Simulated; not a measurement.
`C[SiH](N)BF` + `[GaH2][SeH]` → `FB[SeH]` + `C[SiH](N)[GaH2]`  (redistribution)

Calculated with an electronic-structure code (gas phase, PBE0-D4/def2-TZVP geometries, no zero-point term in ΔE). CBS: MP2 limit from def2 TZ/QZ plus the TZ coupled-cluster correction, frozen cores. DFT in def2-TZVPP. For Ga, Se outer-core shells are correlated without core-valence functions, which leaves a few kJ/mol of doubt a bond. Scalar relativity is left out up to krypton. Each species was taken in one conformer, which may not be the lowest.

`C[SiH](N)BF`:

Cartesian coordinates in Å:
```
C -1.212 1.109 -0.014
Si -0.077 -0.339 0.370
N -0.141 -1.663 -0.734
B 1.861 0.286 0.406
F 2.250 1.172 1.313
H -1.115 1.885 0.752
H -0.980 1.557 -0.983
H -2.257 0.787 -0.033
H -0.478 -0.857 1.712
H -0.972 -2.219 -0.846
H 0.401 -1.645 -1.582
H 2.721 -0.076 -0.360
```

`[GaH2][SeH]`:

```xyz
5

Ga   -0.424   -0.582    0.084
Se    0.978    1.150    0.737
H    -0.768   -0.726   -1.431
H    -0.932   -1.495    1.242
H     1.146    1.653   -0.632
```

`FB[SeH]`:

Z-matrix (Å, degrees):
```
B
F 1 1.320
Se 1 1.934 2 118.0
H 1 1.194 2 119.8 3 180.0
H 3 1.467 1 93.3 2 -180.0
```

`C[SiH](N)[GaH2]`:

Z-matrix (Å, degrees):
```
C
Si 1 1.874
H 1 1.093 2 110.6
H 1 1.094 2 110.6 3 119.2
H 1 1.092 2 111.4 3 -120.7
N 2 1.731 1 108.5 3 -178.8
Ga 2 2.414 1 114.1 3 61.2
H 2 1.505 1 105.9 3 -56.1
H 6 1.009 2 119.8 1 57.2
H 6 1.007 2 119.2 1 -161.6
H 7 1.580 2 121.4 1 143.9
H 7 1.577 2 122.4 1 -37.3
```

```
             level  ΔE (kcal/mol)
            B2PLYP            1.7
               PBE            0.1
              PBE0            0.9
     HF/def2-TZVPP            5.1
SCS-MP2/def2-TZVPP            1.5
   CCSD/def2-TZVPP            1.6
SCS-MP2/def2-QZVPP            1.7
      HF/CBS(def2)            5.2
```

Q: What does CCSD(T)/CBS give? (An estimate is asked.)

A: the program gave: +1.3 kcal/mol. The listed levels differ from it by 0.4, -1.2, -0.4, 3.8, 0.2, 0.3, 0.4, 3.9 kcal/mol.

Largest T1 diagnostic among the species: 0.012.

The D4 term adds −0.8 kcal/mol with B3LYP and −0.4 kcal/mol with PBE0; it sums over pairs of atoms, weighted by their polarisabilities, and B3LYP, whose exchange is more repulsive, gets the larger term. From PBE to PBE0 (25 % exact exchange), in def2-TZVPP and without D4, ΔE moves by +0.8 kcal/mol.

B3LYP here is the variant with VWN-RPA as its local correlation; programs differ in this.

CCSD(T)/CBS has its own doubt, a few kJ/mol and more with outer-core shells, so smaller differences from it don't rank the levels.

Wall-clock times of runs on species here (5 to 12 atoms): PBE0-D4/def2-TZVPP single point (4 runs), 1.6 to 4.2 s each; MP2/def2-QZVPP single point (4 runs), 8 to 30 s each; PBE0-D4/def2-TZVP relaxation (4 runs), 12 to 64 s each; PBE0-D4/def2-TZVP vibrational analysis (3 runs), 41 s to 2.8 min each; CCSD(T)/def2-TZVPP single point (4 runs), 20 s to 3.9 min each. They ran on 2 to 4 threads of Arm Neoverse V1 (where recorded). Some hosts were shared with other jobs. The program was a development build.
